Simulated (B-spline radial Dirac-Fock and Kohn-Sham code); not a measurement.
**Radiative decay of the 3p3/2 hole in Cm⁶⁺**

System: Cm⁶⁺, [Rn] 5f4, inside a Watson sphere of charge -6 and radius 1.8 Å (a model of the Madelung potential; inside it an electron's potential energy is raised by 48.0 eV).

Input of the calculation (task.json; shells as n, l, electrons):

```json
{"items": [{
  "Z": 96,
  "q": 6,
  "cfg": [[1, 0, 2], [2, 0, 2], [2, 1, 6], [3, 0, 2], [3, 1, 6], [3, 2, 10], [4, 0, 2], [4, 1, 6], [4, 2, 10], [4, 3, 14], [5, 0, 2], [5, 1, 6], [5, 2, 10], [5, 3, 4], [6, 0, 2], [6, 1, 6]],
  "A": 247,
  "rrms": 5.8153,
  "watson": [-6, 1.8],
  "do": ["binding", "quiet", "decay"],
  "holes": ["K", "L1", "L2", "L3", "M1", "M2", "M3", "M4", "M5", "N1", "N2", "N3", "N4", "N5", "N6", "N7"]
}]}
```

Command: `python xray_run.py task.json out`

Calculated with a radial atomic solver, using a relativistic independent-particle model: LDA orbitals of the hole state, radiative multipoles to third order, Auger rates from the Coulomb interaction with a continuum orbital, Dirac-Fock energies.

```
 line  multipole  energy (eV)  rate (s⁻¹)  share (%)
M3-M4         E1        620.0    2.68e+11     0.0965
M3-M5         E1        834.9    6.31e+12       2.28
M3-N1         E1       3155.8    4.29e+13       15.5
M3-N2         E2       3338.4    1.54e+11     0.0555
M3-N3         E2       3634.0    1.31e+11     0.0471
M3-N4         E1       3923.3    2.01e+13       7.26
M3-N5         E1       3976.8    1.49e+14       53.9
M3-N6         E2       4359.4    4.01e+11      0.145
M3-N7         E2       4373.4    2.38e+12      0.860
M3-O1         E1       4459.6    1.13e+13       4.08
M3-O4         E1       4723.1    4.75e+12       1.72
M3-O5         E1       4734.3    3.63e+13       13.1
M3-P1         E1       4804.5    2.66e+12      0.961
M3-O7         E2       4855.6    7.09e+10     0.0256
```

The listed lines hold 100.0 % of the radiative rate. The radiative width is 0.182 eV in the length form and 0.182 eV in the velocity form; the two differ because the transition energies are not eigenvalue differences of the potential that gave the orbitals.
